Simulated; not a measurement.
Computed with an electronic-structure code on PBE0-D4/def2-TZVP structures; ΔE is electronic, products minus reactants. CCSD(T)/CBS adds triple-zeta CCSD(T) − MP2 to the extrapolated MP2 energy (def2 sets, frozen cores). This one scheme is used for every species. DFT in def2-TZVPP. B3LYP here is the variant with VWN-RPA as its local correlation; programs differ in this. HSE06 is defined as in plane-wave codes. One conformer a species, not always the lowest.

`N=CB(F)S` + CH₃OH → `FBS` + `COC=N`  (formal exchange of groups at a B–C bond)

| level | ΔE (kJ/mol) | difference from CCSD(T)/CBS |
| --- | --- | --- |
| PBE-D4 | -14.4 | -8.7 |
| revPBE-D4 | -12.4 | -6.7 |
| B3LYP-D4 | -13.2 | -7.5 |
| HSE06-D4 | -13.1 | -7.4 |
| CAM-B3LYP-D4 | -17.1 | -11.4 |
| BLYP | -15.0 | -9.3 |
| r2SCAN | -18.1 | -12.4 |
| r2SCANh | -17.5 | -11.8 |
| r2SCAN0 | -16.8 | -11.1 |
| CAM-B3LYP | -18.2 | -12.5 |
| RPA@PBE/def2-TZVPP | -8.2 | -2.5 |
| MP2/def2-TZVPP | -11.2 | -5.5 |
| CCSD/def2-TZVPP | -7.3 | -1.6 |
| MP2/def2-QZVPP | -10.1 | -4.4 |
| HF/CBS(def2) | -18.2 | -12.5 |
| MP2/CBS(def2) | -9.1 | -3.4 |
| CCSD(T)/CBS | -5.7 | 0 |

Largest T1 diagnostic among the species: 0.014.

Leaving LDA and LC-ωPBE aside and taking each functional with its dispersion term where it has one, the values, not all of them listed here, spread over 5.3 kJ/mol, from r2SCAN-D4 to revPBE-D4. LDA lies −11.5 kJ/mol from PBE without D4. At CCSD(T), def2-SVP lies −10.9 kJ/mol from the extrapolated value and def2-TZVPP −2.1 kJ/mol.

CCSD(T)/CBS has its own doubt, a few kJ/mol and more with outer-core shells, so smaller differences from it don't rank the levels.

Wall times of runs on species here (5 to 9 atoms): revPBE-D4/def2-TZVPP single point (4 runs), 0.55 to 2.1 s each; CAM-B3LYP-D4/def2-TZVPP single point (4 runs), 0.75 to 3.3 s each; PBE0-D4/def2-TZVP relaxation (4 runs), 3.8 to 27 s each; CCSD(T)/def2-QZVPP single point (2 runs), 87 s to 3.1 min each. They ran on 2 threads of Arm Neoverse V1 or Intel Xeon Platinum 8559C (where recorded). Some hosts were shared, and the program was a development build.
